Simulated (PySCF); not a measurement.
**How good is the calculation?**

Geometry (Å), atoms numbered from 1 in this order:
```xyz
11

F     2.3865    0.1711    0.0514
C     1.0705   -0.0102    0.0134
C     0.2111    1.0792    0.0280
C    -1.1559    0.8179   -0.0098
C    -1.5839   -0.5091   -0.0601
N    -0.7480   -1.5442   -0.0756
C     0.5569   -1.3043   -0.0398
H     0.6138    2.0934    0.0682
H    -1.8808    1.6347    0.0002
H    -2.6536   -0.7433   -0.0892
H     1.2447   -2.1573   -0.0528
```

PySCF 2.14 calculation with shielding tensors at B97-2/pcSseg-2 (GIAO) and geometry: PBE0-D3(BJ)/def2-SVP; relativity neglected, no solvent model, a single conformation.

Reference values: estimated from measurements, as parent shift plus tabulated substituent increment (solution, not stated per compound (mostly CDCl3 or CCl4); Pretsch, Buehlmann, Badertscher, Structure Determination of Organic Compounds, 4th ed. (2009)).
```tsv
atoms	quantity	reference	computed	computed, scaled
C2	δ $^{13}$C	159.8	168.5	160.8
C5	δ $^{13}$C	145.9	151.9	144.7
C7	δ $^{13}$C	138.3	145.5	138.4
C4	δ $^{13}$C	124.5	129.9	123.3
C3	δ $^{13}$C	122.7	127.9	121.3
H11	δ $^{1}$H	8.54	8.68	–
H10	δ $^{1}$H	8.46	8.60	–
H8	δ $^{1}$H	7.41	7.36	–
H9	δ $^{1}$H	7.29	7.32	–
```

Computed shifts are σ(ref) − σ with the named reference compound (TMS for H and C) calculated as an isolated molecule at the same level. The measured values may be among those fitted. Expected solution values come from regression of measured δ (H and C: mostly CDCl3, vs TMS) on computed σ: $^{13}$C: δ = 175.28 − 0.971σ (rms 2.1 ppm, 43 shifts). Occasional misses reach two or three times the rms, and more in compound classes unlike the fitted ones.

Q: How far are the unscaled $^{13}$C shifts from the references?

A: Mean signed difference +6.50 ppm, mean absolute 6.50 ppm over 5 comparisons; the largest is +8.7 ppm at C2 (aromatic carbon bearing fluorine).

Q: How far are the unscaled $^{1}$H shifts from the references?

A: Mean signed difference +0.06 ppm, mean absolute 0.09 ppm over 4 comparisons; the largest is +0.14 ppm at H11 (hydrogen on an aromatic CH next to a ring nitrogen).

9 of the 18 published NMR values on file for this molecule are compared.

Timing: the B97-2/pcSseg-2 NMR shielding run behind this (11 atoms in its input) took 70 s on one thread (processor not recorded).
